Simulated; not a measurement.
Reaction (cleavage of the B–Si bond): `N[SiH2]B(F)F` + `C[SeH]` → `C[Se]B(F)F` + `N[SiH3]`

Computed with an electronic-structure code on PBE0-D4/def2-TZVP structures; ΔE is electronic, products minus reactants. CCSD(T)/CBS adds triple-zeta CCSD(T) − MP2 to the extrapolated MP2 energy (def2 sets, frozen cores). This one scheme is used for every species. Functionals use def2-TZVPP. HSE06 is defined as in plane-wave codes. For Se outer-core shells are correlated without core-valence functions, which leaves a few kJ/mol of doubt a bond. Scalar relativity is left out up to krypton. Each species was taken in one conformer, which may not be the lowest.

**Question.** Is it downhill or uphill in electronic energy at CCSD(T)/CBS, and by how much? (Estimate.)

**Answer.** Computed: Downhill: ΔE = -20.1 kcal/mol.

**Question.** What do these levels give: BLYP-D4, B97M-V, PBE0-D4, r2SCANh-D4, ωB97M-V, r2SCAN0, HSE06, BHLYP, LC-ωPBE, HF/def2-SVP, CCSD/def2-SVP, HF/def2-TZVPP? (An estimate is asked.)

**Answer.** The calculation gave: BLYP-D4 -18.9, B97M-V -20.6, PBE0-D4 -19.2, r2SCANh-D4 -20.6, ωB97M-V -19.8, r2SCAN0 -20.6, HSE06 -19.0, BHLYP -19.5, LC-ωPBE -18.3, HF/def2-SVP -21.1, CCSD/def2-SVP -21.1, HF/def2-TZVPP -19.7 kcal/mol.

Largest T1 diagnostic among the species: 0.013.

At CCSD(T), def2-SVP lies −1.3 kcal/mol from the extrapolated value and def2-TZVPP +0.1 kcal/mol. From BLYP to BHLYP (50 % exact exchange), in def2-TZVPP and without D4, ΔE moves by −1.4 kcal/mol. Leaving LDA and LC-ωPBE aside and taking each functional with its dispersion term where it has one, the values, not all of them listed here, spread over 2.0 kcal/mol, from r2SCAN0-D4 to PBE-D4. LDA lies −1.1 kcal/mol from PBE without D4.

Wall times of runs on species here (6 to 9 atoms): BLYP-D4/def2-TZVPP single point (4 runs), 0.5 to 1.6 s each; CCSD(T)/def2-SVP single point (4 runs), 0.3 to 6.5 s each; B97M-V/def2-TZVPP single point (4 runs), 2 to 7.5 s each; PBE0-D4/def2-TZVP vibrational analysis (4 runs), 15 s to 1.8 min each. They ran on 2 to 4 threads of various AMD EPYC and Arm Neoverse processors (where recorded). Some hosts were shared, so the times are rough. The program was a development build.
